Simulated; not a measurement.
Input (PBE-QIDH/def2-TZVPD):

Input:
```yaml
crystal:
  periodic: [false, false, false]
  atoms:
    - {symbol: Cl, position_ang: [-0.00000000, -0.00000000, -2.25495647]}
    - {symbol: I, position_ang: [0.00000000, 0.00000000, 0.72328792]}
basis:
  gaussian:
    orbitals: def2-TZVPD
hamiltonian:
  xc: {name: PBE-QIDH}
total_charge: -1
magnetization: {spin_polarized: true, initial_magnetization: 1}
correlation: {electrons: outside_noble_gas}
```

End of the output:

```
WARN dft: RAYON_NUM_THREADS=1 ignored (pool sized by the plan → 1); use --threads N
Functional definition: PBE-QIDH
integrals: 0.07 GiB planned
799 factors; integrals over basis functions are off by at most 5.5e-4 eV
mean field: 0.53 GiB planned
mean field evaluation 1: about -20608.8416 eV, gradient 9.2e0 eV
mean field evaluation 2: about -20608.8786 eV, gradient 9.1e0 eV
mean field evaluation 4: about -20609.2731 eV, gradient 1.0e0 eV
mean field evaluation 8: about -20609.2846 eV, gradient 8.9e-2 eV
mean field evaluation 16: about -20609.2850 eV, gradient 5.8e-4 eV
mean field -20609.28496970 eV, -757.3772531614 hartree, gradient 3.2e-6 eV, S^2 0.761906; 2 other end points of the search recorded, 0 dependent functions left out
14 core orbitals not correlated
reference -20609.28498562 eV, -757.3772537463 hartree; 8, 7 occupied and 83, 84 virtual orbitals, 799 factors
second order -10.19544179 eV of doubles, -0.00000000 eV of singles
Total energy: -20612.68346621 eV, -757.5021456046 hartree
```
